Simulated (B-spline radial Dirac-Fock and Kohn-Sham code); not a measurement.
## Electron momentum distribution of Ds¹⁰⁵⁺: Compton profiles

System: Ds¹⁰⁵⁺, configuration [He] 2s2 2p1 (predicted ground configuration).

The run's input, task.json:

```json
{"items": [{
  "Z": 110,
  "q": 105,
  "cfg": [[1, 0, 2], [2, 0, 2], [2, 1, 1]],
  "A": 282,
  "rrms": 6.0522,
  "do": ["scatter"],
  "s": [0.0, 0.05, 0.1, 0.15, 0.2, 0.25, 0.3, 0.35, 0.4, 0.45, 0.5, 0.6, 0.7, 0.8, 0.9, 1.0, 1.1, 1.2, 1.4, 1.6, 1.8, 2.0, 2.5, 3.0, 3.5, 4.0, 5.0, 6.0],
  "pz": [0, 0.1, 0.2, 0.3, 0.4, 0.5, 0.6, 0.8, 1.0, 1.2, 1.4, 1.6, 1.8, 2.0, 2.5, 3.0, 4.0, 5.0, 7.0, 10.0, 15.0, 20.0, 30.0, 40.0, 60.0, 100.0],
  "hv_scatter": [1000, 2000, 5000, 8047.8, 17479.3, 20000, 30000, 50000]
}]}
```

Run with: `python xray_run.py task.json out`

These are calculated numbers from a B-spline atomic structure program; the model is the impulse approximation on Dirac-Fock orbitals of the configuration average with a finite nucleus. pz is in atomic units of momentum; subshell profiles are per electron, for a selection of subshells; open shells are spread over both j values by their weights.

| pz | J total | J 1s1/2 | J 2p1/2 | J 2p3/2 |
| --- | --- | --- | --- | --- |
| 0 | 0.05989 | 0.00537 | 0.00890 | 0.0118 |
| 1.4 | 0.05977 | 0.00537 | 0.00890 | 0.0118 |
| 1.6 | 0.05973 | 0.00537 | 0.00890 | 0.0118 |
| 1.8 | 0.05969 | 0.00536 | 0.00890 | 0.0118 |
| 2 | 0.05964 | 0.00536 | 0.00890 | 0.0118 |
| 2.5 | 0.05950 | 0.00536 | 0.00890 | 0.0118 |
| 3 | 0.05933 | 0.00536 | 0.00890 | 0.0118 |
| 4 | 0.05890 | 0.00535 | 0.00890 | 0.0117 |
| 5 | 0.05836 | 0.00535 | 0.00889 | 0.0117 |
| 7 | 0.05693 | 0.00533 | 0.00889 | 0.0117 |
| 10 | 0.05407 | 0.00528 | 0.00886 | 0.0116 |
| 15 | 0.04785 | 0.00518 | 0.00873 | 0.0113 |
| 20 | 0.04076 | 0.00504 | 0.00845 | 0.0106 |
| 30 | 0.02755 | 0.00468 | 0.00737 | 0.00822 |
| 40 | 0.01836 | 0.00424 | 0.00584 | 0.00552 |
| 60 | 0.009943 | 0.00328 | 0.00304 | 0.00196 |
| 100 | 0.004731 | 0.00175 | 0.000723 | 0.000230 |

J(0) = 0.05989. The 2s1/2 subshell gives the largest part, 64 %.

Mean momentum ⟨p⟩ by subshell (a.u.): 1s1/2 168, 2s1/2 61.1, 2p1/2 77.4, 2p3/2 53.5.
